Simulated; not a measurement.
The numbers below are computed, except where a source is named.
All-electron atom: Cm32+ in [Kr] 4d10 4f14 5s2 5p2. Level of theory: Dirac Kohn-Sham, PBE, spin-unpolarised, spherical densities, point nucleus; open shells are shared between the two j in proportion to 2j + 1 (a radial shooting solver on a logarithmic mesh with Libxc functionals).

Normalised radial functions P(r) = r R(r) (large component), r in bohr:

```
   r/bohr * 4f5/2, o 5p3/2 (the largest magnitude, 1.87, reaches the edge; | marks zero, & curves that meet)
  0.00169                             &
 0.001921                             &
   0.0022                             &
 0.002501                             &
 0.002842                             &
 0.003256                             *o
 0.003701                             *o
 0.004207                             *o
 0.004819                             *o
 0.005477                             *o
 0.006225                             *o
 0.007132                             * o
 0.008106                             * o
 0.009213                             *  o
  0.01056                             *  o
    0.012                             *   o
  0.01363                             *   o
  0.01562                             *    o
  0.01775                             *     o
  0.02018                             *     o
  0.02312                             *      o
  0.02628                             *      o
  0.02986                             *      o
  0.03421                             |*     o
  0.03889                             |*    o
   0.0442                             |*   o
  0.05063                             | *o
  0.05755                             |o*
  0.06541                           o |  *
  0.07494                        o    |    *
  0.08517                     o       |      *
   0.0968                    o        |        *
   0.1109                   o         |          *
    0.126                     o       |             *
   0.1433                        o    |                *
   0.1641                             o                    *
   0.1865                             |    o                 *
    0.212                             |         o               *
   0.2429                             |            o             *
   0.2761                             |             o            *
   0.3138                             |          o              *
   0.3595                             |   o                  *
   0.4086                         o   |                   *
   0.4643                o            |               *
    0.532          o                  |          *
   0.6046       o                     |       *
   0.6872       o                     |    *
   0.7873           o                 |  *
   0.8948                o            |*
    1.017                     o       |*
    1.165                         o   *
    1.324                           o *
    1.505                            o*
    1.724                             &
     1.96                             &
```

4f5/2: eigenvalue -1379.3 eV, 0 radial nodes, <r> = 0.314 bohr, 90 % of the charge inside 0.480 bohr. 5p3/2: eigenvalue -1031.5 eV, 3 radial nodes at r = 0.0591, 0.166, 0.383 bohr, <r> = 0.632 bohr, 90 % of the charge inside 0.884 bohr.

Timing: the calculation behind this took 0.12 s of wall time on one thread (processor not recorded).
